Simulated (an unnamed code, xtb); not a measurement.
One start relaxed at several levels (xtb for GFN2-xTB, else the unnamed code in def2-TZVP; the unnamed code runs restricted): hexafluorodisilane (intended: SMILES F[Si](F)(F)[Si](F)(F)F), bond Si2-F3 stretched by 0.9 A.

```xyz
8

F     -0.1211     0.4687    -2.2361
Si     0.1145     0.8089    -0.7099
F     -1.5715     2.5575    -0.1957
F      1.4959     1.5801    -0.7061
Si     0.0393    -0.9683     0.6607
F     -1.3463    -1.7319     0.6725
F      1.1063    -2.0885     0.3279
F      0.2828    -0.6267     2.1866
```
Charge 0, spin multiplicity 1.

Bonds are judged by distance (1.2 times the sum of covalent radii, 1.32 for bridging hydrogen, 1.5 where pieces are held stiffly; atoms across a flat four-ring of two O, N, S or halogen bridges, and doubly bridged s-block atoms, are not joined).

```json
[
 {"level": "GFN2-xTB", "first stationary point": "very flat minimum (lowest mode 14 cm⁻¹; its symmetry is not resolved)", "lowering from it (kcal/mol)": "0.0", "final structure": "same bonds", "point group": "D3d", "F–Si bonds (Å)": "1.583", "Si–Si bonds (Å)": "2.247", "lowest mode (cm⁻¹)": "14", "rough cost (core-s, shared machine)": "-"},
 {"level": "PBE", "first stationary point": "minimum", "lowering from it (kcal/mol)": "0.0", "final structure": "same bonds", "point group": "D3d", "F–Si bonds (Å)": "1.594", "Si–Si bonds (Å)": "2.342", "lowest mode (cm⁻¹)": "23", "rough cost (core-s, shared machine)": "200"},
 {"level": "PBE0", "first stationary point": "minimum", "lowering from it (kcal/mol)": "0.0", "final structure": "same bonds", "point group": "D3d", "F–Si bonds (Å)": "(withheld)", "Si–Si bonds (Å)": "(withheld)", "lowest mode (cm⁻¹)": "23", "rough cost (core-s, shared machine)": "500"}
]
```

Estimate the withheld PBE0 entries.


- PBE0, F–Si bonds (Å): 1.574
- PBE0, Si–Si bonds (Å): 2.332
